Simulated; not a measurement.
Problem. Charge is removed step by step from the 5p level of the erbium ion Er+, starting from [Xe] 4f12 6s1. Level of theory: scalar-relativistic Kohn-Sham, r2SCAN, spin-unpolarised, spherical densities, finite nucleus; meta-GGA in the generalised Kohn-Sham scheme; Fermi nuclear charge, rms radius 5.2516 fm (a radial shooting solver on a logarithmic mesh with Libxc functionals). At the starting occupation the eigenvalue is -34.001 eV. Estimate the energy to remove one whole electron from this level, the eigenvalue at the end, and how far E(n) bends from a straight line.

Solution. Delta-SCF 40.101 eV; final eigenvalue -46.462 eV; the deviation from the straight line is -1.559 eV at 0.5 electron removed, the largest on the grid computed. Slater's transition state (half an electron removed) gives 40.090 eV. Integrating minus the eigenvalue over the occupation (Janak's theorem) gives 40.137 eV. In this scalar-relativistic scheme the density is built from large components alone, so the theorem holds only approximately. The mean slope of the eigenvalue, de/dn, is 12.5 eV per electron.

Run times: 9 timed runs behind this took 0.14 to 0.16 s of wall time each (median 0.15 s), on one thread (processor not recorded).
